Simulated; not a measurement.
Reaction (substitution at a C–Se bond): `C[Se]CC=S` + `[SiH3]S` → `[SiH3]SCC=S` + `C[SeH]`

Computed with an electronic-structure code on PBE0-D4/def2-TZVP structures; ΔE is electronic, products minus reactants. CBS: MP2 limit from def2 TZ/QZ plus the TZ coupled-cluster correction, frozen cores. For Se outer-core shells are correlated without core-valence functions, which leaves a few kJ/mol of doubt a bond. Scalar relativity is left out up to krypton. Each species was taken in one conformer, which may not be the lowest.

```tsv
species	CCSD/def2-TZVPP energy (Eh)
`C[Se]CC=S`	-2915.49521
`[SiH3]S`	-689.19185
`[SiH3]SCC=S`	-1164.14297
`C[SeH]`	-2440.53519
```

(1) Work out ΔE.

Largest T1 diagnostic among the species: 0.015.

## Answers

(1) ΔE = (-1164.14297) + (-2440.53519) − (-2915.49521) − (-689.19185) = 0.00890 Eh = +0.24 eV. CCSD(T)/CBS gives +0.23 eV.

In def2-TZVPP, CCSD(T) changes the Hartree–Fock value by +0.05 eV (the triples alone add +0.00 eV) and MP2 changes it by +0.08 eV.

Wall times of runs on species here (6 to 11 atoms): PBE0-D4/def2-TZVPP single point (4 runs), 1.5 to 4.8 s each; CCSD(T)/def2-TZVPP single point (4 runs), 8 s to 5.9 min each. They ran on 2 to 4 threads of Arm Neoverse V1 (where recorded). Some hosts were shared, so the times are rough. The program was a development build.
